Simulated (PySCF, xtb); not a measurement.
One start, two levels: C2H4FSi (charge -1), drawn as [H]/[Si-]=C\CF.

```xyz
8

C     -0.7067     0.0302    -0.4129
C      0.2931    -0.7535     0.3785
F      0.4348    -0.2054     1.6406
Si    -0.4291     1.6339    -0.8163
H     -1.6221    -0.4465    -0.7480
H      1.2757    -0.7536    -0.1392
H     -0.0549    -1.8027     0.4797
H      0.8093     2.2977    -0.3826
```
Charge -1, spin multiplicity 1.

With GFN2-xTB as run in xtb 6.7.1 the first stationary point (minimum of the loosely bound pieces) lies 102.8 kJ/mol below the start; it ends as a complex of C2H4Si + F (closest contact C2···F3 2.1 Å, total charge -1); point group C1.

### Question
What does PBE-D3(BJ)/def2-SVPD, restricted, density fitting in PySCF give from the same start?

### Answer
A different structure: the first stationary point (minimum) lies 96.5 kJ/mol below the start; the intended bonds are there; point group C1.
Distances (Å): C1–C2 1.468, C1–Si4 1.796, C1–H5 1.111, C2–F3 1.500, C2–H6 1.108, C2–H7 1.116, Si4–H8 1.575; angles (°): C2–C1–Si4 127.8, C2–C1–H5 113.9, Si4–C1–H5 118.2, C1–C2–F3 113.7, C1–C2–H6 111.9, C1–C2–H7 114.8, F3–C2–H6 104.0, F3–C2–H7 101.2, H6–C2–H7 110.2, C1–Si4–H8 96.2. GFN2-xTB: Which piece holds the charge is not read from the run.
GFN2-xTB: Distances between the pieces and their soft modes are only loosely converged.
PBE-D3(BJ): Another start of this set ends 170.8 kJ/mol lower at this level (C/C=[Si-]\F; Cs). Bonds are judged by distance (1.2 times the sum of covalent radii, 1.32 for bridging hydrogen, 1.5 where pieces are held stiffly; atoms across a flat four-ring of two O, N, S or halogen bridges, and doubly bridged s-block atoms, are not joined).
